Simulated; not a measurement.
Results of a calculation; reference values are marked as such.
Q: The radium ion Ra4+, 84 electrons, occupied as [Hg] 6p4 (the NIST ground configuration). Level of theory: scalar-relativistic Kohn-Sham, exchange-only r2SCAN, spin-unpolarised, spherical densities, finite nucleus; meta-GGA in the generalised Kohn-Sham scheme; Fermi nuclear charge, rms radius 5.7211 fm (a radial shooting solver on a logarithmic mesh with Libxc functionals). Some entries of the table are withheld. Estimate them.

orbital,occ.,eigenvalue (eV),<r> (bohr),<1/r> (bohr^-1)
1s,2,-104280.5,0.01457,113.5
2s,2,-19230.32,0.06119,26.74
2p,6,-16213.20,0.05640,22.83
3s,2,-4811.976,0.1577,9.899
3p,6,-3960.866,0.1610,8.783
3d,10,-3168.050,0.1463,8.179
4s,2,-1216.877,0.3438,4.292
4p,6,(1),0.3682,3.820
4d,10,-636.1469,0.3840,3.445
4f,14,-311.4059,0.3878,3.085
5s,2,-282.7092,0.7341,1.880
5p,6,-199.3069,0.8258,1.630
5d,10,-106.4097,0.9905,(2)
6s,2,-69.5099,1.640,0.7965
6p,4,-49.0867,1.943,0.6599

A: 
(1) 4p eigenvalue (eV): -937.1220
(2) 5d <1/r> (bohr^-1): 1.328

Cost: the run behind this took 0.18 s of wall time on one thread (processor not recorded).
